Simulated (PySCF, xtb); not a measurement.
C4H5BFN, SMILES N#C[C@H]1CCB1F.

Coordinates come from a B3LYP-D3(BJ)/def2-SVP optimisation. The structure was generated by enumeration; whether it is a known compound was not checked.

These are IEF-PCM-ωB97X/def2-SVP (PySCF) values and carry that method's errors.

The values are the electrostatic part of the solvation free energy, E(continuum) − E(gas) at the gas-phase geometry, in a cavity of scaled van der Waals radii (PySCF's table); cavitation and dispersion terms are not included. In vacuum the orbital gap is 12.27 eV. The dipole moment in vacuum is 4.63 D.

```json
[
 {"solvent": "water", "ε": "78.36", "ΔG(elec) (kcal/mol)": "-7.3", "dipole (D)": "5.84", "gap (eV)": "12.61"},
 {"solvent": "cyclohexanone", "ε": "15.62", "ΔG(elec) (kcal/mol)": "-6.7", "dipole (D)": "5.75", "gap (eV)": "12.59"},
 {"solvent": "ethanol", "ε": "24.85", "ΔG(elec) (kcal/mol)": "-7.0", "dipole (D)": "5.79", "gap (eV)": "12.60"}
]
```

For comparison, GFN2-xTB/ALPB(water) (xtb, at the GFN2-xTB geometry, all terms of that model) gives -6.7 kcal/mol.
